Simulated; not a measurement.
A set of 12 reactions (redistribution), with CCSD(T)/CBS values in kJ/mol:

```csv
reaction,ΔE
`BCBC` + `C#CCBCC` → `BCBCC#C` + `CBCC`,2.1
`CO[SiH](O)O` + `O=CC[SiH2]O` → `CO[SiH](O)C=O` + `OC[SiH2]O`,250.2
`N[SiH2][S][AlH2]` + `[SiH3]CBS` → `N[SiH2]CBS` + `[AlH2][S][SiH3]`,4.8
`NCB(O)Cl` + `[AlH2][CH2]Cl` → `NCBO` + `Cl[CH2][AlH][Cl]`,-113.4
`CCB(N)N` + `CC[BH][AlH2]` → `N[B](N)[AlH2]` + `CCBCC`,-8.2
`[AlH2][Br]` + `NC(O)BF` → `[NH2][AlH][Br]` + `OCBF`,-157.9
`CO[SiH](O)O` + `C[SiH](F)[SeH]` → `CO[SiH](C)O` + `O[SiH](F)[SeH]`,10.0
`[SiH3][SiH]1[CH2][GeH2]1` + `C[O][GeH]([F])[F]` → `[F][GeH]([F])[O][SiH3]` + `C[SiH]1[CH2][GeH2]1`,-183.4
`C[SiH2][Se]C#N` + `C[SiH2]C=N` → `C[SiH2][SiH2]C=N` + `C[Se]C#N`,106.7
`O[Si](O)(Cl)Cl` + `BBC=C` → `C=C[Si](O)(Cl)Cl` + `BBO`,-6.3
`C[BH][GaH2]` + `[OH][GaH][CH]=S` → `[OH][GaH][GaH2]` + `CBC=S`,-79.8
`[OH][GeH2][SiH](O)O` + `[SiH3]N[SiH](Cl)Cl` → `O[SiH](O)N[SiH](Cl)Cl` + `[OH][GeH2][SiH3]`,-32.1
```

Calculated with an electronic-structure code (gas phase, PBE0-D4/def2-TZVP geometries, no zero-point term in ΔE). CCSD(T)/CBS adds triple-zeta CCSD(T) − MP2 to the extrapolated MP2 energy (def2 sets, frozen cores). This one scheme is used for every species. DFT in def2-TZVPP. B3LYP here is the variant with VWN-RPA as its local correlation; programs differ in this. For Br, Ga, Ge, Se outer-core shells are correlated without core-valence functions, which leaves a few kJ/mol of doubt a bond. Scalar relativity is left out up to krypton. One conformer a species, not always the lowest. Close contacts that the SMILES don't draw, and that count in the energies: Al···Cl 2.46 Å in `Cl[CH2][AlH][Cl]`.

(1) Give the mean, mean absolute and largest difference (level minus CCSD(T)/CBS, kJ/mol) for: PBE-D4, r2SCAN-D4, B3LYP-D4, ωB97M-V, PBE, r2SCAN, HF/def2-TZVPP, MP2/def2-TZVPP, SCS-MP2/def2-TZVPP, HF/def2-QZVPP, MP2/def2-QZVPP, SCS-MP2/def2-QZVPP, HF/CBS(def2), CCSD/CBS(def2). (Estimate.)

The largest T1 diagnostic in the set is 0.019, for `CBC=S` (customary mark 0.02).

CCSD(T)/CBS is a level of theory with its own doubt, and the functionals carry their triple-zeta basis error, so these figures describe this set and don't rank the functionals.

## Answers

(1) The calculation gave: 
```json
{"level": "PBE-D4", "mean": "-3.7", "mean absolute": "12.0", "largest": "-36.4"}
{"level": "r2SCAN-D4", "mean": "-2.8", "mean absolute": "6.1", "largest": "-24.3"}
{"level": "B3LYP-D4", "mean": "-0.6", "mean absolute": "4.0", "largest": "-9.9"}
{"level": "ωB97M-V", "mean": "-1.1", "mean absolute": "2.4", "largest": "-6.4"}
{"level": "PBE", "mean": "-3.3", "mean absolute": "11.8", "largest": "-32.8"}
{"level": "r2SCAN", "mean": "-2.7", "mean absolute": "6.0", "largest": "-23.9"}
{"level": "HF/def2-TZVPP", "mean": "7.7", "mean absolute": "10.7", "largest": "71.9"}
{"level": "MP2/def2-TZVPP", "mean": "-0.7", "mean absolute": "3.4", "largest": "11.5"}
{"level": "SCS-MP2/def2-TZVPP", "mean": "0.8", "mean absolute": "2.7", "largest": "10.6"}
{"level": "HF/def2-QZVPP", "mean": "7.5", "mean absolute": "11.2", "largest": "71.7"}
{"level": "MP2/def2-QZVPP", "mean": "-0.7", "mean absolute": "4.3", "largest": "-12.4"}
{"level": "SCS-MP2/def2-QZVPP", "mean": "0.8", "mean absolute": "3.2", "largest": "11.2"}
{"level": "HF/CBS(def2)", "mean": "7.4", "mean absolute": "11.3", "largest": "71.6"}
{"level": "CCSD/CBS(def2)", "mean": "1.5", "mean absolute": "2.6", "largest": "13.9"}
```

Wall times of runs on species here (4 to 16 atoms): PBE-D4/def2-TZVPP single point (47 runs), 1.2 to 16 s each on 2 to 4 threads, plus one NVIDIA H100 GPU for 3 of the runs; B3LYP-D4/def2-TZVPP single point (47 runs), 1.8 to 26 s each on 2 to 4 threads, plus one NVIDIA H100 GPU for 3 of the runs; B97M-V/def2-TZVPP single point (33 runs), 4.2 to 24 s each on 2 to 4 threads, plus one NVIDIA H100 GPU for one of the runs; CCSD(T)/def2-QZVPP single point (4 runs), 6.5 to 19 s each on one NVIDIA H100 GPU, with 2 threads; PBE0-D4/def2-TZVP relaxation (47 runs), 7 s to 7 min each on 2 to 4 threads, plus one NVIDIA H100 GPU for 4 of the runs; PBE0-D4/def2-TZVP vibrational analysis (32 runs), 35 s to 6.5 min each on 2 to 4 threads, plus one NVIDIA H100 GPU for one of the runs. They ran on various AMD EPYC, Arm Neoverse and Intel Xeon processors (where recorded). Some hosts and some GPUs were shared, so the times are rough. The program was a development build.
